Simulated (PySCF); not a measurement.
Calculation: PBE-D3(BJ)/def2-TZVP // B3LYP-D3(BJ)/def2-TZVP (PySCF 2.14.0).

```python
import json, numpy as np
from pyscf import gto, dft
from fastk import lowrank_exchange
atoms = """
N     -1.109298     0.092001    -1.310609
Si     0.000027    -0.000043    -0.000000
N     -0.759249    -0.350163     1.502604
N      1.124235    -1.291655    -0.157797
N      0.744370     1.549649    -0.034081
H     -1.696074     0.903224    -1.425524
H     -1.557406    -0.739942    -1.659442
H     -0.206086    -0.605004     2.305491
H     -1.602192     0.130521     1.772770
H      0.838621    -2.240560     0.025420
H      1.851711    -1.253016    -0.853414
H      1.307835     1.862405     0.740066
H      1.063507     1.942584    -0.905482
"""
def scf(charge, spin, dm0=None):
    mol = gto.M(atom=atoms, basis='def2-tzvp', ecp={}, charge=charge, spin=spin, verbose=4, max_memory=5040)
    mf = dft.KS(mol, xc='pbe').density_fit(auxbasis="def2-universal-jkfit")
    mf.disp = 'd3bj'
    mf.grids.level = 3
    mf.conv_tol = 1e-8
    mf.max_cycle = 60
    mf.kernel(dm0)
    if not mf.converged:
        mf = mf.newton().run(mf.mo_coeff, mf.mo_occ).undo_soscf()
    return mf
mf = scf(0, 0)
lowrank_exchange(mf)  # same exchange matrices as the stock routine, built faster for response steps
e, occ = np.ravel(mf.mo_energy), np.ravel(mf.mo_occ)
ev = 27.211386245988
occupied, empty = np.sort(e[occ > 0]) * ev, np.sort(e[occ == 0]) * ev
print("highest occupied levels (eV):", np.round(occupied[-6:], 3))
print("lowest empty levels (eV):", np.round(empty[:6], 3))
res = dict(converged=bool(mf.converged), energy=mf.e_tot, dispersion=float(mf.get_dispersion()) if mf.do_disp() else 0.0, nlc=bool(mf.do_nlc()), nao=mf.mol.nao, cycles=mf.cycles,
           occupied=occupied[-8:].tolist(), empty=empty[:8].tolist(), dipole=mf.dip_moment().tolist(), s2=float(mf.spin_square()[0]),
           mulliken=mf.mulliken_pop(verbose=3)[1].tolist(), meta_lowdin=mf.mulliken_meta(verbose=3)[1].tolist())
mf.grids = dft.gen_grid.Grids(mf.mol).set(level=1).build()  # coarser grid for the response steps
for singlet, n in ((True, 6), (False, 3)):
    td = mf.TDA(); td.singlet = singlet; td.nstates = n; td.conv_tol = 1e-4; td.kernel(); td.analyze(verbose=3)
    res["singlets" if singlet else "triplets"] = dict(e=(td.e * ev).tolist(), converged=np.ravel(td.converged).tolist(), f=td.oscillator_strength().tolist() if singlet else None)
dm = mf.make_rdm1()
res["vertical"] = []
for charge, spin in [(1, 1)]:
    ion = scf(charge, spin, np.array([dm / 2, dm / 2]) if dm.ndim == 2 else dm.sum(0))
    res["vertical"].append(dict(charge=charge, spin=spin, energy=ion.e_tot, converged=bool(ion.converged), s2=float(ion.spin_square()[0]), homo=float(np.ravel(ion.mo_energy)[np.ravel(ion.mo_occ) > 0].max() * ev)))
json.dump(res, open("result.json", "w"))
```

Output (fastk is a local helper that only speeds up exchange builds; the second block of atomic charges is the meta-Löwdin one):

```
nuclear repulsion = 261.802997125974
number of shells = 89
number of NR pGTOs = 311
number of NR cGTOs = 209
basis = def2-tzvp
ecp = {}

******** <class 'pyscf.df.df_jk.DFRKS'> ********
method = DFRKS
initial guess = minao
damping factor = 0
level_shift factor = 0
DIIS = <class 'pyscf.scf.diis.CDIIS'>
diis_start_cycle = 1
diis_space = 8
diis_damp = 0
SCF conv_tol = 1e-08
SCF conv_tol_grad = None
SCF max_cycles = 60
direct_scf = False
XC library pyscf.dft.libxc version 7.1.2
    S. Lehtola, C. Steigemann, M. J. T. Oliveira, and M. A. L. Marques,  SoftwareX 7, 1–5 (2018)
XC functionals = pbe
    J. P. Perdew, K. Burke, and M. Ernzerhof,  Phys. Rev. Lett. 77, 3865 (1996)
    J. P. Perdew, K. Burke, and M. Ernzerhof,  Phys. Rev. Lett. 78, 1396 (1997)
    J. P. Perdew, K. Burke, and M. Ernzerhof,  Phys. Rev. Lett. 77, 3865 (1996)
    J. P. Perdew, K. Burke, and M. Ernzerhof,  Phys. Rev. Lett. 78, 1396 (1997)
radial grids:
    Treutler-Ahlrichs [JCP 102, 346 (1995); DOI:10.1063/1.469408] (M4) radial grids

becke partition: Becke, JCP 88, 2547 (1988); DOI:10.1063/1.454033
grids dens level: 3
symmetrized grids: False
small_rho_cutoff = 0
Initial guess from minao.
tot grids = 153256
Calc dispersion correction with DFTD3.
Parameters: xc=pbe, version=d3bj, atm=False
init E= -513.431379061951
  HOMO = -0.308221730955857  LUMO = -0.0356483956871578  gap/eV = 7.41710
cycle= 1 E= -512.9329123377  delta_E= 0.498  |g|= 1.01  |ddm|= 2.59
  HOMO = -0.0498107952062119  LUMO = 0.0406140475794743  gap/eV = 2.46059
cycle= 2 E= -512.40374621872  delta_E= 0.529  |g|= 1.82  |ddm|= 3.61
  HOMO = -0.199081004583244  LUMO = -0.00137089131005652  gap/eV = 5.37997
cycle= 3 E= -513.149213184662  delta_E= -0.745  |g|= 0.0566  |ddm|= 2.93
  HOMO = -0.189834292342468  LUMO = 0.00262523800612158  gap/eV = 5.23709
cycle= 4 E= -513.149775506653  delta_E= -0.000562  |g|= 0.027  |ddm|=  0.1
  HOMO = -0.190856424216781  LUMO = 0.0020858458501074  gap/eV = 5.25023
cycle= 5 E= -513.149911996512  delta_E= -0.000136  |g|= 0.00631  |ddm|= 0.0287
  HOMO = -0.190787128186176  LUMO = 0.00207427975250241  gap/eV = 5.24803
cycle= 6 E= -513.149921153333  delta_E= -9.16e-06  |g|= 0.000739  |ddm|= 0.00527
  HOMO = -0.190898913976511  LUMO = 0.0020171789305401  gap/eV = 5.24951
cycle= 7 E= -513.149921303133  delta_E= -1.5e-07  |g|= 9.4e-05  |ddm|= 0.00121
  HOMO = -0.190891005001495  LUMO = 0.00202085369322447  gap/eV = 5.24940
cycle= 8 E= -513.149921305573  delta_E= -2.44e-09  |g|= 2.21e-05  |ddm|= 0.000135
  HOMO = -0.190890111210234  LUMO = 0.00202157963863669  gap/eV = 5.24939
Extra cycle  E= -513.149921305347  delta_E= 2.26e-10  |g|= 3.97e-05  |ddm|= 4.86e-05
converged SCF energy = -513.149921305347
highest occupied levels (eV): [-9.279 -9.279 -5.83  -5.768 -5.768 -5.194]
lowest empty levels (eV): [0.055 1.24  1.241 1.271 1.965 2.486]
Calc dispersion correction with DFTD3.
Parameters: xc=pbe, version=d3bj, atm=False
Dipole moment(X, Y, Z, Debye): -0.00025,  0.00092, -0.00072
 ** Mulliken atomic charges  **
charge of    0N =     -0.56530
charge of    1Si =      0.51556
charge of    2N =     -0.56543
charge of    3N =     -0.56537
charge of    4N =     -0.56534
charge of    5H =      0.21960
charge of    6H =      0.21686
charge of    7H =      0.21961
charge of    8H =      0.21689
charge of    9H =      0.21959
charge of   10H =      0.21689
charge of   11H =      0.21687
charge of   12H =      0.21960
 ** Mulliken atomic charges  **
charge of    0N =     -0.75967
charge of    1Si =      1.17089
charge of    2N =     -0.75967
charge of    3N =     -0.75964
charge of    4N =     -0.75967
charge of    5H =      0.23434
charge of    6H =      0.23261
charge of    7H =      0.23434
charge of    8H =      0.23261
charge of    9H =      0.23433
charge of   10H =      0.23260
charge of   11H =      0.23261
charge of   12H =      0.23434
tot grids = 46672

******** <class 'pyscf.tdscf.rks.TDA'> for <class 'pyscf.df.df_jk.DFRKS'> ********
nstates = 6 singlet
deg_eia_thresh = 1.000e-03
wfnsym = None
conv_tol = 0.0001
eigh lindep = 1e-12
eigh level_shift = 0
eigh max_cycle = 100

Excitation energies (eV)
[5.3072886  5.90935465 5.90970469 5.9767173  6.5383454  6.56648217]

** Singlet excitation energies and oscillator strengths **
Excited State   1:      5.30729 eV    233.61 nm  f=0.0000
Excited State   2:      5.90935 eV    209.81 nm  f=0.0505
Excited State   3:      5.90970 eV    209.80 nm  f=0.0505
Excited State   4:      5.97672 eV    207.45 nm  f=0.0397
Excited State   5:      6.53835 eV    189.63 nm  f=0.0004
Excited State   6:      6.56648 eV    188.81 nm  f=0.0290

******** <class 'pyscf.tdscf.rks.TDA'> for <class 'pyscf.df.df_jk.DFRKS'> ********
nstates = 3 triplet
deg_eia_thresh = 1.000e-03
wfnsym = None
conv_tol = 0.0001
eigh lindep = 1e-12
eigh level_shift = 0
eigh max_cycle = 100

Excitation energies (eV)
[5.15729372 5.71806404 5.71845641]

** Triplet excitation energies and oscillator strengths **
Excited State   1:      5.15729 eV    240.41 nm  f=0.0000
Excited State   2:      5.71806 eV    216.83 nm  f=0.0000
Excited State   3:      5.71846 eV    216.81 nm  f=0.0000

nuclear repulsion = 261.802997125974
number of shells = 89
number of NR pGTOs = 311
number of NR cGTOs = 209
basis = def2-tzvp
ecp = {}

******** <class 'pyscf.df.df_jk.DFUKS'> ********
method = DFUKS
initial guess = minao
damping factor = 0
level_shift factor = 0
DIIS = <class 'pyscf.scf.diis.CDIIS'>
diis_start_cycle = 1
diis_space = 8
diis_damp = 0
SCF conv_tol = 1e-08
SCF conv_tol_grad = None
SCF max_cycles = 60
direct_scf = False
number electrons alpha = 25  beta = 24
XC library pyscf.dft.libxc version 7.1.2
    S. Lehtola, C. Steigemann, M. J. T. Oliveira, and M. A. L. Marques,  SoftwareX 7, 1–5 (2018)
XC functionals = pbe
    J. P. Perdew, K. Burke, and M. Ernzerhof,  Phys. Rev. Lett. 77, 3865 (1996)
    J. P. Perdew, K. Burke, and M. Ernzerhof,  Phys. Rev. Lett. 78, 1396 (1997)
    J. P. Perdew, K. Burke, and M. Ernzerhof,  Phys. Rev. Lett. 77, 3865 (1996)
    J. P. Perdew, K. Burke, and M. Ernzerhof,  Phys. Rev. Lett. 78, 1396 (1997)
radial grids:
    Treutler-Ahlrichs [JCP 102, 346 (1995); DOI:10.1063/1.469408] (M4) radial grids

becke partition: Becke, JCP 88, 2547 (1988); DOI:10.1063/1.454033
grids dens level: 3
symmetrized grids: False
small_rho_cutoff = 0
tot grids = 153256
Calc dispersion correction with DFTD3.
Parameters: xc=pbe, version=d3bj, atm=False
init E= -513.149921305347
  alpha nocc = 25  HOMO = -0.190891076313923  LUMO = 0.00202115582151308
  beta  nocc = 24  HOMO = -0.211955358012671  LUMO = -0.190891076313922

WARN: HOMO -0.190891076313923 >= LUMO -0.190891076313922

cycle= 1 E= -512.822783034609  delta_E= 0.327  |g|= 0.232  |ddm|= 0.526
  alpha nocc = 25  HOMO = -0.487586531320106  LUMO = -0.192475328057998
  beta  nocc = 24  HOMO = -0.485369564687765  LUMO = -0.465364335618955
  HOMO = -0.485369564688  LUMO = -0.465364335619  gap/eV = 0.54437
cycle= 2 E= -512.791429514791  delta_E= 0.0314  |g|= 0.386  |ddm|= 0.669
  alpha nocc = 25  HOMO = -0.434171102188276  LUMO = -0.173022202208703
  beta  nocc = 24  HOMO = -0.432871783826644  LUMO = -0.411482649578062
  HOMO = -0.432871783827  LUMO = -0.411482649578  gap/eV = 0.58203
cycle= 3 E= -512.853474166192  delta_E= -0.062  |g|= 0.0281  |ddm|= 0.237
  alpha nocc = 25  HOMO = -0.426781480717576  LUMO = -0.1688184880711
  beta  nocc = 24  HOMO = -0.423114854685489  LUMO = -0.402690569498547
  HOMO = -0.423114854685  LUMO = -0.402690569499  gap/eV = 0.55577
cycle= 4 E= -512.852991435191  delta_E= 0.000483  |g|= 0.0396  |ddm|= 0.0631
  alpha nocc = 25  HOMO = -0.426388264888438  LUMO = -0.168720833146669
  beta  nocc = 24  HOMO = -0.422380989868071  LUMO = -0.402097856436828
  HOMO = -0.422380989868  LUMO = -0.402097856437  gap/eV = 0.55193
cycle= 5 E= -512.852238189878  delta_E= 0.000753  |g|= 0.0518  |ddm|= 0.0932
  alpha nocc = 25  HOMO = -0.42659428604942  LUMO = -0.168705746843845
  beta  nocc = 24  HOMO = -0.423466081699177  LUMO = -0.401903242820843
  HOMO = -0.423466081699  LUMO = -0.401903242821  gap/eV = 0.58675
cycle= 6 E= -512.85395088372  delta_E= -0.00171  |g|= 0.00454  |ddm|= 0.0556
  alpha nocc = 25  HOMO = -0.426723673827324  LUMO = -0.168739526085702
  beta  nocc = 24  HOMO = -0.423244679312905  LUMO = -0.40186613636311
  HOMO = -0.423244679313  LUMO = -0.401866136363  gap/eV = 0.58174
cycle= 7 E= -512.853783402419  delta_E= 0.000167  |g|= 0.0167  |ddm|= 0.0229
  alpha nocc = 25  HOMO = -0.426890104793869  LUMO = -0.168770126673415
  beta  nocc = 24  HOMO = -0.423521329132489  LUMO = -0.401866548927583
  HOMO = -0.423521329132  LUMO = -0.401866548928  gap/eV = 0.58926
cycle= 8 E= -512.853964101238  delta_E= -0.000181  |g|= 0.000689  |ddm|= 0.0183
  alpha nocc = 25  HOMO = -0.426931996947157  LUMO = -0.168789751196233
  beta  nocc = 24  HOMO = -0.423502567036799  LUMO = -0.401866308518665
  HOMO = -0.423502567037  LUMO = -0.401866308519  gap/eV = 0.58875
cycle= 9 E= -512.853958174825  delta_E= 5.93e-06  |g|= 0.0031  |ddm|= 0.00409
  alpha nocc = 25  HOMO = -0.426961104353618  LUMO = -0.168803871083036
  beta  nocc = 24  HOMO = -0.42354137246384  LUMO = -0.401884455978239
  HOMO = -0.423541372464  LUMO = -0.401884455978  gap/eV = 0.58931
cycle= 10 E= -512.853964370001  delta_E= -6.2e-06  |g|= 0.000309  |ddm|= 0.00353
  alpha nocc = 25  HOMO = -0.426952951641493  LUMO = -0.168796762639126
  beta  nocc = 24  HOMO = -0.423526970326102  LUMO = -0.401865043802221
  HOMO = -0.423526970326  LUMO = -0.401865043802  gap/eV = 0.58945
cycle= 11 E= -512.853964434856  delta_E= -6.49e-08  |g|= 4.17e-05  |ddm|= 0.000403
  alpha nocc = 25  HOMO = -0.426949414048366  LUMO = -0.168796288543685
  beta  nocc = 24  HOMO = -0.423523034449713  LUMO = -0.40186133984447
  HOMO = -0.42352303445  LUMO = -0.401861339844  gap/eV = 0.58944
cycle= 12 E= -512.853964435407  delta_E= -5.51e-10  |g|= 3.44e-05  |ddm|= 8.58e-05
  alpha nocc = 25  HOMO = -0.426956654464492  LUMO = -0.168798629122751
  beta  nocc = 24  HOMO = -0.423530953412361  LUMO = -0.401868090527966
  HOMO = -0.423530953412  LUMO = -0.401868090528  gap/eV = 0.58948
Extra cycle  E= -512.853964398157  delta_E= 3.72e-08  |g|= 0.00024  |ddm|= 0.000302
converged SCF energy = -512.853964398157  <S^2> = 0.7530511  2S+1 = 2.0030488
```

Cost: around 3 core-minutes (rough).
